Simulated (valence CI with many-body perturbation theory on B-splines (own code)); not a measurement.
# Level structure of Lr²⁰⁺

Calculated by valence CI with perturbative core correlation (CI+MBPT): five valence electrons over a frozen Dirac-Fock core [Xe] 4f14 5d10, radial functions for each j: 7 s, 7 p, 7 d, 7 f, 4 g, 2 h, with the one-electron correlation potential Σ1 (screened to all orders), the two-electron term Σ2, the three-electron term Σ3, Breit, model QED; selected single and double excitations, second order for the rest, scaled by the run's own slope (own B-spline code, finite nucleus).

No measured spectrum was set against this ion. As an estimate, terms of the open shell hold to a few per cent of their energy, and close levels can change places. Core correlation moves these levels by up to 21000 cm⁻¹, and in measured spectra 5 to 20 % of such shifts remained as error; rates that hang on mixing are uncertain with them. Among the levels kept, up to 550 cm⁻¹ of a level comes from second order outside the variational space, and about a tenth of that is noise between levels of different J, which matters for small intervals.

Levels 1 to 45 of 49, with energies above the lowest level, (5f5/2^3 6s^2) J=9/2. "Leading %" is the weight of the configuration and term that name the level; weights of strongly mixed levels are sums over their largest components and can fall short. In the jj column 3d3/2^4 stands for four electrons in 3d with j = 3/2. Lifetimes count E1, E2, E3, M1 and M2 decay at the calculated energies, and are blank where another channel may lead or the interval is too uncertain; long ones can be off by a factor of two.

```csv
No.,Configuration,Term,J,E (cm⁻¹),Leading %,Lifetime,Second component,Leading jj
1,5f3.6s2,4I°,9/2,0.0,68,,26 % 5f3.6s2 2H°,5f5/2^3 6s^2 (92 %)
2,5f3.6s2,4F°,3/2,19245,40,,37 % 5f3.6s2 2D°,5f5/2^3 6s^2 (92 %)
3,5f3.6s2,4I°,11/2,27382,89,1.47 ms,9 % 5f3.6s2 2H°,5f5/2^2 5f7/2 6s^2 (96 %)
4,5f3.6s2,4G°,5/2,32125,50,183 ms,25 % 5f3.6s2 2F°,5f5/2^3 6s^2 (86 %)
5,5f3.6s2,2G°,9/2,39735,34,1.96 ms,22 % 5f3.6s2 4I°,5f5/2^2 5f7/2 6s^2 (91 %)
6,5f3.6s2,4I°,13/2,43682,60,8.41 ms,33 % 5f3.6s2 2K°,5f5/2^2 5f7/2 6s^2 (74 %)
7,5f3.6s2,4S°,3/2,45246,43,3.39 ms,27 % 5f3.6s2 4F°,5f5/2^2 5f7/2 6s^2 (95 %)
8,5f3.6s2,4F°,5/2,45628,64,2.93 ms,19 % 5f3.6s2 4G°,5f5/2^2 5f7/2 6s^2 (94 %)
9,5f3.6s2,2G°,7/2,47677,49,8.96 ms,29 % 5f3.6s2 4F°,5f5/2^2 5f7/2 6s^2 (96 %)
10,5f3.6s2,2K°,15/2,54783,42,48.4 ms,32 % 5f3.6s2 4I°,5f5/2^2 5f7/2 6s^2 (76 %)
11,5f3.6s2,4G°,7/2,54959,62,2.61 ms,25 % 5f3.6s2 4F°,5f5/2^2 5f7/2 6s^2 (90 %)
12,5f3.6s2,2H°,11/2,62523,41,9.28 ms,33 % 5f3.6s2 2I°,5f5/2^2 5f7/2 6s^2 (84 %)
13,5f3.6s2,4D°,3/2,62574,42,4.34 ms,32 % 5f3.6s2 2D°,5f5/2^2 5f7/2 6s^2 (85 %)
14,5f3.6s2,4D°,1/2,62776,55,2.31 ms,43 % 5f3.6s2 2P°,5f5/2^2 5f7/2 6s^2 (96 %)
15,5f3.6s2,4D°,5/2,62996,40,2.24 ms,35 % 5f3.6s2 2D°,5f5/2^2 5f7/2 6s^2 (91 %)
16,5f3.6s2,4F°,9/2,66187,34,5.90 ms,24 % 5f3.6s2 2H°,5f5/2^2 5f7/2 6s^2 (57 %)
17,5f3.6s2,2K°,13/2,66903,55,877 μs,38 % 5f3.6s2 4I°,5f5/2 5f7/2^2 6s^2 (76 %)
18,5f3.6s2,4G°,9/2,75947,39,974 μs,36 % 5f3.6s2 2H°,5f5/2 5f7/2^2 6s^2 (87 %)
19,5f3.6s2,2G°,7/2,77915,46,1.10 ms,42 % 5f3.6s2 4F°,5f5/2 5f7/2^2 6s^2 (95 %)
20,5f3.6s2,2L°,15/2,77960,51,1.77 ms,48 % 5f3.6s2 4I°,5f5/2 5f7/2^2 6s^2 (58 %)
21,5f3.6s2,2H°,11/2,80360,70,1.64 ms,16 % 5f3.6s2 2I°,5f5/2 5f7/2^2 6s^2 (79 %)
22,5f3.6s2,2D°,3/2,80935,33,1.04 ms,30 % 5f3.6s2 4S°,5f5/2 5f7/2^2 6s^2 (89 %)
23,5f3.6s2,2D°,5/2,87346,72,1.48 ms,16 % 5f3.6s2 4F°,5f5/2 5f7/2^2 6s^2 (94 %)
24,5f3.6s2,2H°,9/2,90432,55,1.33 ms,19 % 5f3.6s2 4G°,5f5/2 5f7/2^2 6s^2 (76 %)
25,5f3.6s2,4D°,7/2,91619,79,2.78 ms,11 % 5f3.6s2 2F°,5f5/2 5f7/2^2 6s^2 (54 %)
26,5f3.6s2,2P°,1/2,91847,55,1.77 ms,43 % 5f3.6s2 4D°,5f5/2 5f7/2^2 6s^2 (95 %)
27,5f3.6s2,4G°,11/2,92215,46,1.91 ms,30 % 5f3.6s2 2I°,5f5/2 5f7/2^2 6s^2 (89 %)
28,5f3.6s2,2I°,13/2,96043,87,2.55 ms,11 % 5f3.6s2 2K°,5f5/2 5f7/2^2 6s^2 (96 %)
29,5f3.6s2,2D°,3/2,97841,44,810 μs,35 % 5f3.6s2 4D°,5f5/2 5f7/2^2 6s^2 (90 %)
30,5f3.6s2,2L°,17/2,99525,99,2.90 ms,,5f5/2 5f7/2^2 6s^2 (99 %)
31,5f3.6s2,2F°,5/2,102980,49,591 μs,32 % 5f3.6s2 4D°,5f5/2 5f7/2^2 6s^2 (94 %)
32,5f3.6s2,2K°,15/2,108650,56,755 μs,24 % 5f3.6s2 2L°,5f7/2^3 6s^2 (78 %)
33,5f3.6s2,2G°,9/2,109520,62,919 μs,16 % 5f3.6s2 4F°,5f7/2^3 6s^2 (68 %)
34,5f3.6s2,2G°,7/2,117330,57,1.87 ms,30 % 5f3.6s2 2F°,5f5/2 5f7/2^2 6s^2 (48 %)
35,5f2.6s2.6p,4I°,9/2,118770,54,3.90 ms,31 % 5f2.6s2.6p 2H°,5f5/2^2 6s^2 6p1/2 (95 %)
36,5f3.6s2,2F°,7/2,119610,65,1.41 ms,16 % 5f3.6s2 2G°,5f5/2 5f7/2^2 6s^2 (70 %)
37,5f3.6s2,2D°,3/2,122550,48,630 μs,33 % 5f3.6s2 2P°,5f7/2^3 6s^2 (93 %)
38,5f3.6s2,2G°,9/2,122910,68,1.25 ms,23 % 5f3.6s2 2H°,5f5/2 5f7/2^2 6s^2 (64 %)
39,5f3.6s2,2H°,11/2,123020,54,694 μs,24 % 5f3.6s2 4G°,5f7/2^3 6s^2 (86 %)
40,5f3.6s2,2D°,5/2,130300,56,699 μs,21 % 5f3.6s2 2F°,5f7/2^3 6s^2 (67 %)
41,5f2.6s2.6p,4G°,5/2,134260,53,1.48 ms,33 % 5f2.6s2.6p 2F°,5f5/2^2 6s^2 6p1/2 (91 %)
42,5f2.6s2.6p,2G°,7/2,135850,36,1.23 ms,34 % 5f2.6s2.6p 4H°,5f5/2^2 6s^2 6p1/2 (88 %)
43,5f2.6s2.6p,2D°,3/2,144460,43,1.81 ms,34 % 5f2.6s2.6p 4F°,5f5/2^2 6s^2 6p1/2 (88 %)
44,5f4.6s,6I,7/2,152870,68,6.33 μs,26 % 5f4.6s 4H,5f5/2^4 6s (73 %)
45,5f2.6s2.6p,4I°,11/2,157690,51,586 μs,17 % 5f2.6s2.6p 2I°,5f5/2 5f7/2 6s^2 6p1/2 (98 %)
```

Where two levels of one J and parity lie close, their mixing, g and order are uncertain.

The ionisation energy to 5f2.6s2 3H_4 of the next ion comes out as 439.2 eV (NIST: 459 ± 24 eV (theoretical)). All 49 levels together are meant to be complete up to 164460 cm⁻¹.

The calculation behind this needed 19 min on one thread of Intel Xeon at 2.3 GHz. The host was shared with other jobs.
